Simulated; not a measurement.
Energy profile

The step: CH₉NSi₂Zn ([CH3][Zn][N]([SiH3])[SiH3]) + HF → ZnSi₂NH₆F ([F][Zn][N]([SiH3])[SiH3]) + CH₄; bonds formed: Zn1–F7, C2–H6; bonds broken: Zn1–C2, H6–F7 (atoms numbered as in the saddle structure below).

| atom | x (Å) | y (Å) | z (Å) |
| --- | --- | --- | --- |
| Zn1 | 0.4905 | -0.6478 | 0.3201 |
| C2 | 1.1871 | -2.4490 | -0.5256 |
| N3 | -0.4706 | 0.9055 | 0.1180 |
| Si4 | -1.1956 | 1.1948 | -1.4147 |
| Si5 | -0.6030 | 1.9931 | 1.4500 |
| H6 | 1.4867 | -2.0769 | 0.7885 |
| F7 | 1.5562 | -1.4905 | 1.8230 |
| H8 | 1.6850 | -2.0203 | -1.3989 |
| H9 | 1.8038 | -3.3046 | -0.2264 |
| H10 | 0.2231 | -2.8708 | -0.8190 |
| H11 | -0.8759 | 0.0467 | -2.3141 |
| H12 | -0.6870 | 2.4400 | -2.0571 |
| H13 | -2.6787 | 1.3147 | -1.3270 |
| H14 | -0.0178 | 3.3272 | 1.1321 |
| H15 | -2.0260 | 2.2169 | 1.8346 |
| H16 | 0.1223 | 1.4211 | 2.6164 |

Electronic energies by CCSD(T) at an estimated basis limit (MP2 extrapolated from triple and quadruple zeta, plus CCSD(T) − MP2 in triple zeta), on PBE0-D4/def2-TZVP structures; CH10FNSi2Zn, closed shell; no counterpoise correction. Basis: def2-TZVPP and def2-QZVPP; cores frozen in the correlated methods. The 3s and 3p shells of Cu and Zn are frozen; filled d shells are correlated. Extrapolation: Hartree–Fock as exp(−7.88 √X), correlation as X^−2.97.

Problem. Give the profile in kcal/mol, counted from the separated reactants. (To be estimated.)

Solution. By the calculation:
```
                                                                                                                                                        point  kcal/mol
separated: CH9NSi2Zn (linked as [CH3][Zn][N]([SiH3])[SiH3]; Zn1, C2, N3, Si4, Si5, H8, H9, H10, H11, H12, H13, H14, H15, H16; singlet) + HF (H6, F7; singlet)      0.00
                                                                                                                                              start structure     -2.92
                                                                                                                                                       saddle     13.35
                                                                                                                                                end structure    -21.57
 separated: ZnSi2NH6F (linked as [F][Zn][N]([SiH3])[SiH3]; Zn1, N3, Si4, Si5, F7, H11, H12, H13, H14, H15, H16; singlet) + CH4 (C2, H6, H8, H9, H10; singlet)    -18.79
```

The T1 diagnostic stays at or below 0.016.

For scale, one of the runs: CCSD(T)/def2-TZVPP, 381 basis functions, launched by `dft run in.yaml --threads 4 --pin off --events-out ev --progress --plain --max-ram 46080MiB --backend cuda --devices 0, --max-vram 37GiB`. Hardware: 4 CPU threads of an AMD EPYC 7R13 and a share of one NVIDIA H100, shared host. Wall time 13 s; peak host memory 0.92 GiB.
